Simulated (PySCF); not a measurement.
## Distorted geometries of Ce(NC)3

Ce(NC)3 (singlet in the valence; each metal's 4f electrons, 1 of them, lie in its core potential, out of spins and levels). PySCF 2.14.0, RKS r2SCAN, Ce lcecp-1-SVP with ECP47, N def2-SVP, C def2-SVP; non-relativistic Hamiltonian with scalar-relativistic core potentials where named; density fitting; no spin-orbit coupling. Relaxed geometry:

```xyz
7

Ce    0.0000    0.0000    0.0000
N     2.3241    0.0000    0.0000
C     3.5152    0.0000    0.0000
N    -1.1620    2.0127    0.0000
C    -1.7576    3.0443    0.0000
N    -1.1620   -2.0127    0.0000
C    -1.7576   -3.0443    0.0000
```

**Question.** Order these distorted geometries by energy above the relaxed one, lowest first.
A.
```xyz
7

Ce    0.0011    0.0183    0.0370
N     2.2662   -0.0820   -0.0189
C     3.6089    0.0434    0.0120
N    -1.1882    2.1152    0.0845
C    -1.8097    3.1181   -0.0587
N    -1.1424   -2.0795    0.0396
C    -1.7359   -3.1334   -0.0956
```
B.
```xyz
7

Ce    0.1282   -0.1990    0.1184
N     2.2077    0.2292   -0.0187
C     3.4927   -0.1097    0.0340
N    -1.2974    2.0792   -0.0023
C    -1.7328    3.0822   -0.0275
N    -1.1257   -1.9420   -0.1092
C    -1.6727   -3.1399    0.0053
```
C.
```xyz
7

Ce    0.0363    0.0202   -0.0518
N     2.3089   -0.0342    0.0676
C     3.5326    0.0026   -0.1319
N    -1.2239    1.9594    0.0677
C    -1.8110    3.0374   -0.1000
N    -1.1427   -1.9659    0.0938
C    -1.7003   -3.0194    0.0546
```

**Answer.** C (0.25 eV), A (1.03 eV), B (3.12 eV).

**Question.** Which forces (eV/Å) act in the one that lies 3.12 eV up?

**Answer.** 
```
Ce   -3.42   4.13   0.58
N    11.94  -2.13   0.03
C    -8.41   2.29  -0.35
N     6.47 -14.04   0.41
C    -5.37  12.31  -0.31
N    -4.68 -10.31   0.38
C     3.48   7.74  -0.75
```
Forces carry noise of the integration grid, about 0.01 to 0.03 eV/Å.

No frequency check is given that shows the relaxed geometry to be a minimum. An lcecp potential fixes the number of 4f electrons, so in runs with it no electron can move into or out of that shell.

Run times: 4 timed runs behind this (inputs of 7 atoms) took 8.4 to 32 s of wall time each, on 2 threads of Arm Neoverse V1. The hosts were shared with other jobs, which can slow a run.
